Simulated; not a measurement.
Results of a calculation; reference values are marked as such.
The tantalum ion Ta8+, configuration [Kr] 4d10 4f14 5s2 5p3 (not the ground configuration).

Code: a radial shooting solver on a logarithmic mesh with Libxc functionals. Model: scalar-relativistic Kohn-Sham, exchange-only PBE, spin-polarised, spherical densities, point nucleus; open shells are filled with parallel spins first (spin-orbit coupling, left out, can overturn this in heavy ions).

Energy parts (Ry):
part                   energy
total             -31165.0374
kinetic            34259.1671
electron-nucleus  -76421.8801
Hartree            11612.2212
exchange            -614.5456

Orbitals (lengths in bohr, moments of r in powers of bohr):
1s up: occ. 1; eigenvalue (Ry) -4960.787; <r> 0.01866
1s down: occ. 1; eigenvalue (Ry) -4960.762; <r> 0.01866
2s up: occ. 1; eigenvalue (Ry) -859.5611; <r> 0.07894
2s down: occ. 1; eigenvalue (Ry) -859.5485; <r> 0.07894
2p up: occ. 3; eigenvalue (Ry) -754.3104; <r> 0.07056
2p down: occ. 3; eigenvalue (Ry) -754.2897; <r> 0.07056
3s up: occ. 1; eigenvalue (Ry) -203.5120; <r> 0.2048
3s down: occ. 1; eigenvalue (Ry) -203.4994; <r> 0.2048
3p up: occ. 3; eigenvalue (Ry) -172.2126; <r> 0.2048
3p down: occ. 3; eigenvalue (Ry) -172.1974; <r> 0.2048
3d up: occ. 5; eigenvalue (Ry) -135.7244; <r> 0.1856
3d down: occ. 5; eigenvalue (Ry) -135.7086; <r> 0.1856
4s up: occ. 1; eigenvalue (Ry) -48.33069; <r> 0.4588
4s down: occ. 1; eigenvalue (Ry) -48.30220; <r> 0.4588
4p up: occ. 3; eigenvalue (Ry) -38.06941; <r> 0.4879
4p down: occ. 3; eigenvalue (Ry) -38.03767; <r> 0.4875
4d up: occ. 5; eigenvalue (Ry) -24.93941; <r> 0.5231
4d down: occ. 5; eigenvalue (Ry) -24.89590; <r> 0.5219
5s up: occ. 1; eigenvalue (Ry) -13.69353; <r> 1.051
5s down: occ. 1; eigenvalue (Ry) -13.38484; <r> 1.048
5p up: occ. 3; eigenvalue (Ry) -10.96467; <r> 1.179
5p down: occ. 0; eigenvalue (Ry) -10.64089; <r> 1.182
4f up: occ. 7; eigenvalue (Ry) -10.37678; <r> 0.6182
4f down: occ. 7; eigenvalue (Ry) -10.28750; <r> 0.6100
5d up: occ. 0; eigenvalue (Ry) -7.53526; <r> 1.440
5d down: occ. 0; eigenvalue (Ry) -7.24373; <r> 1.460
6s up: occ. 0; eigenvalue (Ry) -6.20215; <r> 2.072
6s down: occ. 0; eigenvalue (Ry) -6.05323; <r> 2.088
6p up: occ. 0; eigenvalue (Ry) -5.25884; <r> 2.306
6p down: occ. 0; eigenvalue (Ry) -5.12119; <r> 2.329
5f up: occ. 0; eigenvalue (Ry) -4.45483; <r> 2.058
5f down: occ. 0; eigenvalue (Ry) -4.28411; <r> 2.116

The highest occupied level is 4f down at -139.97 eV. The configuration is held as typed, so some empty levels lie below it. The density falls to 0.001 e/bohr^3 at r = 2.45 bohr. Spin moment in Bohr magnetons: 3.

Cost: the run behind this needed 0.27 s (wall time) on one thread (processor not recorded).
